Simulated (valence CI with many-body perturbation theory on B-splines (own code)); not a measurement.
**Fm69+: electric-dipole lines**

Computed by valence CI with perturbative core correlation (CI+MBPT): three valence electrons over a frozen Dirac-Fock core [Ar] 3d10, radial functions for each j: 11 s, 11 p, 9 d, 7 f, 5 g, 2 h, 1 i, with the one-electron correlation potential Σ1 (screened to all orders), the two-electron term Σ2, the three-electron term Σ3, Breit, model QED; selected single and double excitations, second order for the rest (own B-spline code, finite nucleus).

The last digits are not significant, and no measured levels were compared; by estimate large intervals hold to a few tenths of a per cent, small ones and those within an open d or f shell to about a per cent.

Lines 201 to 250 of 281 in falling wavelength, among levels below 14003 × 10³ cm⁻¹, chosen from the strongest by gf and those to the six lowest levels. Wavelengths and rates use the calculated energies. Electric multipoles are in the length gauge, E1 and E2 with the static RPA response of the core. Weak lines are less certain than strong ones. Lines between different terms over intervals too small for the method are left out, as are lines whose strength nearly cancels. The highest levels of a list are the least certain.

Levels are named by their leading jj configuration (3d3/2^4 stands for four electrons in 3d with j = 3/2), which in mixed levels can hold well under half, so a name can repeat and another be missing. Letters in brackets count levels of one name in rising energy.

```csv
λ vac (nm),Upper,Lower,A (s⁻¹),S (a.u.) with core polarisation,S without
1.635,(4s 4d3/2^2) J=3/2,(4s 4p1/2 4d3/2) J=5/2,7.80e+11,6.73e-03,7.07e-03
1.635,(4s 4p1/2 4d3/2) J=1/2,(4s 4p1/2^2) J=1/2,1.25e+13,5.40e-02,5.67e-02
1.634,(4s 4d3/2^2) J=1/2,(4s 4p1/2 4d3/2) J=1/2,8.19e+12,3.53e-02,3.70e-02
1.634,(4p1/2 4p3/2 4d3/2) J=1/2 [b],(4p1/2^2 4p3/2) J=3/2,1.08e+13,4.65e-02,4.88e-02
1.630,(4s 4p3/2 4d3/2) J=3/2 [a],(4s 4p1/2 4p3/2) J=3/2 [a],8.15e+12,6.97e-02,7.31e-02
1.630,(4s^2 4d3/2) J=3/2,(4s^2 4p1/2) J=1/2,1.36e+13,1.16e-01,1.22e-01
1.630,(4s 4p3/2 4d3/2) J=1/2 [a],(4s 4p1/2 4p3/2) J=3/2 [a],8.68e+12,3.71e-02,3.89e-02
1.629,(4s 4p3/2 4d3/2) J=1/2 [b],(4s 4p1/2 4p3/2) J=1/2,1.02e+13,4.36e-02,4.57e-02
1.628,(4s 4p3/2 4d3/2) J=5/2 [a],(4s 4p1/2 4p3/2) J=3/2 [a],4.32e+12,5.52e-02,5.79e-02
1.627,(4s 4p3/2 4d3/2) J=5/2 [b],(4s 4p1/2 4p3/2) J=3/2 [b],7.44e+12,9.49e-02,9.96e-02
1.627,(4s 4p1/2 4d3/2) J=3/2 [b],(4s 4p1/2^2) J=1/2,1.52e+13,1.29e-01,1.35e-01
1.623,(4s 4p3/2 4d3/2) J=1/2 [b],(4s 4p1/2 4p3/2) J=3/2 [b],7.09e+11,2.99e-03,3.14e-03
1.614,(4s 4d3/2^2) J=5/2,(4s 4p1/2 4d3/2) J=5/2,9.39e+12,1.17e-01,1.23e-01
1.611,(4s 4p1/2 4f5/2) J=5/2 [a],(4s^2 4p3/2) J=3/2,7.53e+08,9.34e-06,9.79e-06
1.608,(4s 4d3/2^2) J=3/2,(4s 4p1/2 4d3/2) J=3/2 [a],9.59e+12,7.87e-02,8.26e-02
1.605,(4s 4p3/2 4d3/2) J=3/2 [b],(4s 4p1/2 4p3/2) J=5/2,3.15e+10,2.57e-04,2.70e-04
1.591,(4s 4p3/2 4d3/2) J=5/2 [b],(4s 4p1/2 4p3/2) J=5/2,3.74e+11,4.46e-03,4.67e-03
1.587,(4s 4d3/2^2) J=5/2,(4s 4p1/2 4d3/2) J=3/2 [a],3.91e+11,4.62e-03,4.85e-03
1.583,(4p1/2^2 4f5/2) J=5/2,(4s 4p1/2 4p3/2) J=3/2 [b],1.02e+10,1.19e-04,1.25e-04
1.577,(4s 4p3/2 4d3/2) J=3/2 [b],(4s 4p1/2 4p3/2) J=3/2 [a],1.10e+11,8.50e-04,8.91e-04
1.574,(4s 4p1/2 4f5/2) J=5/2 [b],(4s^2 4p3/2) J=3/2,5.68e+09,6.56e-05,6.87e-05
1.573,(4s 4p1/2 4f5/2) J=3/2,(4s^2 4p3/2) J=3/2,3.48e+10,2.68e-04,2.80e-04
1.563,(4s 4p3/2 4d3/2) J=5/2 [b],(4s 4p1/2 4p3/2) J=3/2 [a],3.26e+09,3.69e-05,3.91e-05
1.560,(4s 4p3/2 4d3/2) J=1/2 [b],(4s 4p1/2 4p3/2) J=3/2 [a],3.16e+08,1.18e-06,1.22e-06
1.548,(4p1/2^2 4f5/2) J=5/2,(4s 4p1/2 4p3/2) J=5/2,1.42e+10,1.56e-04,1.63e-04
1.522,(4p1/2^2 4f5/2) J=5/2,(4s 4p1/2 4p3/2) J=3/2 [a],9.00e+08,9.40e-06,9.84e-06
1.510,(4s 4p1/2 4f7/2) J=5/2,(4s^2 4p3/2) J=3/2,3.71e+08,3.78e-06,3.94e-06
1.497,(4s 4p3/2 4d5/2) J=5/2 [a],(4s 4p1/2 4p3/2) J=3/2 [b],4.44e+10,4.40e-04,4.61e-04
1.485,(4p1/2^2 4f7/2) J=7/2,(4s 4p1/2 4p3/2) J=5/2,1.45e+09,1.87e-05,1.96e-05
1.479,(4s 4p3/2 4d5/2) J=3/2 [a],(4s 4p1/2 4p3/2) J=3/2 [b],1.27e+11,8.12e-04,8.53e-04
1.466,(4s 4p3/2 4d5/2) J=5/2 [a],(4s 4p1/2 4p3/2) J=5/2,9.68e+10,9.02e-04,9.45e-04
1.452,(4s 4p3/2 4d5/2) J=7/2 [a],(4s 4p1/2 4p3/2) J=5/2,2.70e+11,3.27e-03,3.43e-03
1.450,(4s 4p3/2 4d5/2) J=1/2,(4s 4p1/2 4p3/2) J=3/2 [b],1.83e+11,5.52e-04,5.78e-04
1.449,(4s 4p3/2 4d5/2) J=3/2 [a],(4s 4p1/2 4p3/2) J=5/2,2.28e+09,1.37e-05,1.45e-05
1.445,(4s 4p1/2 4d5/2) J=3/2,(4s 4p1/2^2) J=1/2,4.74e+11,2.83e-03,2.96e-03
1.442,(4s 4p3/2 4d5/2) J=5/2 [a],(4s 4p1/2 4p3/2) J=3/2 [a],6.71e+08,5.96e-06,6.25e-06
1.440,(4s 4p3/2 4d5/2) J=3/2 [b],(4s 4p1/2 4p3/2) J=3/2 [b],2.06e+08,1.21e-06,1.29e-06
1.432,(4s 4p3/2 4d5/2) J=7/2 [b],(4s 4p1/2 4p3/2) J=5/2,3.07e+10,3.56e-04,3.73e-04
1.432,(4s 4p3/2 4d5/2) J=5/2 [b],(4s 4p1/2 4p3/2) J=3/2 [b],7.29e+10,6.34e-04,6.64e-04
1.426,(4s 4p3/2 4d5/2) J=3/2 [a],(4s 4p1/2 4p3/2) J=3/2 [a],6.07e+10,3.48e-04,3.64e-04
1.411,(4s 4p3/2 4d5/2) J=3/2 [b],(4s 4p1/2 4p3/2) J=5/2,5.21e+10,2.89e-04,3.02e-04
1.404,(4s 4p3/2 4d5/2) J=5/2 [b],(4s 4p1/2 4p3/2) J=5/2,5.48e+10,4.49e-04,4.71e-04
1.399,(4s 4p3/2 4d5/2) J=1/2,(4s 4p1/2 4p3/2) J=3/2 [a],4.38e+09,1.18e-05,1.25e-05
1.390,(4s 4p3/2 4d5/2) J=3/2 [b],(4s 4p1/2 4p3/2) J=3/2 [a],9.43e+09,4.99e-05,5.24e-05
1.382,(4s 4p3/2 4d5/2) J=5/2 [b],(4s 4p1/2 4p3/2) J=3/2 [a],4.22e+10,3.30e-04,3.46e-04
1.148,(4p1/2 4p3/2 4d3/2) J=5/2 [a],(4s^2 4p3/2) J=3/2,1.78e+08,8.00e-07,8.46e-07
1.144,(4p1/2 4p3/2 4d3/2) J=3/2 [a],(4s^2 4p3/2) J=3/2,1.83e+08,5.40e-07,5.73e-07
1.144,(4p1/2 4p3/2 4d3/2) J=1/2 [a],(4s^2 4p3/2) J=3/2,1.61e+07,2.38e-08,2.52e-08
1.131,(4p1/2^2 4d3/2) J=3/2,(4s^2 4p1/2) J=1/2,3.52e+09,1.01e-05,1.07e-05
1.117,(4p1/2 4p3/2 4d3/2) J=3/2 [b],(4s^2 4p3/2) J=3/2,4.18e+09,1.15e-05,1.23e-05
```

Run time: the run behind this took 2 min on one thread of Arm Neoverse V1. The host was shared with other jobs.
